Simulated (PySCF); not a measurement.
## Ionisation energy of Ra⁺ by level of theory

Ra⁺ [Rn] 7s1 [7s1/2^1, M_J = 1/2] → Ra²⁺ [Rn], as a difference of total energies. Computed with PySCF 2.14 in dyall-v2z, with the two-component X2C-1e Hamiltonian. Correlated levels: [Xe] 4f14 5d10 frozen; the 234 highest virtual spinors dropped. "Screened" scales the spin-orbit matrix elements by Boettger's factors to mimic the two-electron term; Breit and QED terms are absent.

```csv
method,ionisation energy (eV)
GHF (spin-free),9.454
GHF (screened spin-orbit),9.462
GMP2 (screened spin-orbit),9.922
```

Q: Which method comes closest to the reference value, and which is furthest?

A: The reference is 10.147 eV (measured; NIST Atomic Spectra Database, ionization energies). Closest: GMP2 (screened spin-orbit) (error -0.225 eV); furthest: GHF (spin-free) (error -0.693 eV).
